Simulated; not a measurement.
System: CH₃BF₂O, charge 0, singlet. CH3BF2O (difluoro(methoxy)borane, SMILES FB(F)OC).
B3LYP-D3(BJ)/def2-TZVP minimum from the program:
```xyz
8

B     -0.0623     0.0359     0.5277
F     -0.4980    -0.4455     1.6836
F      0.5645     1.2133     0.5441
O     -0.2650    -0.6674    -0.5940
C      0.1690    -0.2274    -1.8818
H      0.8479    -0.9757    -2.2889
H     -0.7039    -0.1463    -2.5285
H      0.6754     0.7360    -1.8270
```
Charge 0, spin multiplicity 1.

Atomisation energy term by term, kcal/mol (programs: the program). Open shells are spin-unrestricted; no spin-orbit coupling. Correlated methods leave the cores frozen. Rows without X2C or -DK are non-relativistic. CBS(X,Y): correlation extrapolated as X^-3, Hartree-Fock from the larger set. A bracket is a step between two methods taken in the basis named. 'core' is core correlation in cc-pwCVTZ, 'X2C' scalar relativity in cc-pVTZ-DK, both at CCSD(T). Where a partner has so few electrons that a lower coupled-cluster level is exact, that level stands in.

```tsv
term	basis	kcal/mol
Hartree-Fock	cc-pVQZ	631.51
CCSD correlation	CBS(cc-pVTZ,cc-pVQZ)	194.17
(T)	CBS(cc-pVTZ,cc-pVQZ)	13.85
CCSDT(Q) - CCSD(T)	cc-pVDZ	0.72
core correlation	cc-pwCVTZ	3.08
scalar relativity	X2C, cc-pVTZ-DK	-0.98
minus zero-point energy	B3LYP-D3(BJ)/def2-TZVP, harmonic	-32.98
sum: D0		809.4
```
